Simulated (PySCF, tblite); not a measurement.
Isomers of C8H8F (doublet state), one GFN2-xTB conformer each. Single-point energies are computed at B3LYP/pcH-1 (PySCF, gas phase, no added dispersion term), electronic only. GFN2-xTB treats the open shell by occupation alone, and not every SCF solution was tested for stability.

| SMILES | GFN2-xTB relative energy (kcal/mol) |
| --- | --- |
| C#CC(=C)[CH][C@H](F)C=C | 53.7 |
| F[C@H]1[CH][C@@H]2[C@@H]3C=C[C@H]1[C@H]23 | 0.0 |

Conformers: `[CH:1]#[C:2][C:3](=[CH2:4])[CH:5][C@H:6]([F:7])[CH:8]=[CH2:9]` (doublet state) with C2–C3–C5–C6 3°, C3–C5–C6–F7 -158°, C5–C6–C8–C9 108°; `[F:1][C@H:2]1[CH:3][C@@H:4]2[C@@H:5]3[CH:6]=[CH:7][C@H:8]1[C@H:9]23` (doublet state) with F1–C2–C3–C4 100°, C2–C3–C4–C5 63°, C3–C4–C5–C6 1°, C4–C5–C6–C7 -57°.

Problem. What does B3LYP/pcH-1 give for the same structures?

Solution. 
```csv
SMILES,B3LYP/pcH-1 E (Eh),B3LYP/pcH-1 (kcal/mol),GFN2-xTB (kcal/mol),point group
F[C@H]1[CH][C@@H]2[C@@H]3C=C[C@H]1[C@H]23,-409.41234,0.0,0.0,C1
C#CC(=C)[CH][C@H](F)C=C,-409.38050,20.0,53.7,C1
```

Both levels put the same isomer lowest. As drawn, the lower has a three-membered ring, which the higher lacks.

Problem. What happens when harmonic zero-point energies from GFN2-xTB frequencies are added?

Solution. 
```tsv
SMILES	ZPE (kcal/mol)	electronic (kcal/mol)	with ZPE (kcal/mol)
F[C@H]1[CH][C@@H]2[C@@H]3C=C[C@H]1[C@H]23	83.2	0.0	0.0
C#CC(=C)[CH][C@H](F)C=C	78.8	20.0	15.6
```

The zero-point energies span 4.4 kcal/mol. The order is unchanged.

Wall time of the runs with 17 atoms in the input: PySCF (2 runs), 1.8 min each. They ran on one thread of Arm Neoverse V1. The times give a sense of scale. The hosts were shared with other jobs, which can slow a run.
